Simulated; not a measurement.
The structure below was handed to an optimiser as a first guess. C3H10Ga2 (intended: SMILES CC[CH]([GaH2])[GaH2]), torsions set: C1-C2-C3-Ga4 = -120 deg, H6-C1-C2-C3 = 120 deg, Ga5-C3-Ga4-H12 = 0 deg.

```xyz
15

C     -0.6779     1.8865    -0.2261
C      0.2967     0.8487     0.2083
C     -0.1700    -0.5635    -0.0418
Ga    -0.2518    -1.5152     1.7349
Ga     1.0975    -1.4744    -1.2557
H     -0.9587     2.4878     0.6802
H     -1.6392     1.4751    -0.6140
H     -0.1955     2.5948    -0.9548
H      1.2344     1.0020    -0.3602
H      0.5096     0.9132     1.2924
H     -1.2103    -0.5680    -0.4569
H      0.6674    -2.8114     1.9227
H     -1.5930    -1.5887     2.4872
H      2.4417    -0.6651    -1.7101
H      0.4491    -2.0218    -2.7061
```
Charge 0, spin multiplicity 1.

Calculation: B3LYP (VWN5)/def2-TZVP, restricted as run.

After 32 energy evaluations the energy has fallen by 37.5 kcal/mol and the intended bonds are there. The end point (C1): minimum. The set torsions now read -168, 178, -64°.

Final geometry:
```xyz
15

C     -0.5581     1.9288    -0.4948
C     -0.1595     0.8915     0.5576
C     -0.2238    -0.5609     0.0482
Ga    -0.0780    -1.9302     1.4830
Ga     1.0521    -0.9885    -1.4109
H     -0.5280     2.9429    -0.0886
H     -1.5717     1.7460    -0.8616
H      0.1168     1.8992    -1.3562
H      0.8530     1.1119     0.9097
H     -0.8072     1.0250     1.4317
H     -1.2063    -0.7926    -0.3902
H     -0.4468    -3.4337     1.1910
H      0.4024    -1.4992     2.9212
H      2.3853    -0.1555    -1.5449
H      0.7698    -2.1847    -2.3952
```

The multiplicity was held at 1; other spin states were not compared, and one may lie lower. Bonds are judged by distance (1.2 times the sum of covalent radii, 1.32 for bridging hydrogen, 1.5 where pieces are held stiffly; atoms across a flat four-ring of two O, N, S or halogen bridges, and doubly bridged s-block atoms, are not joined).
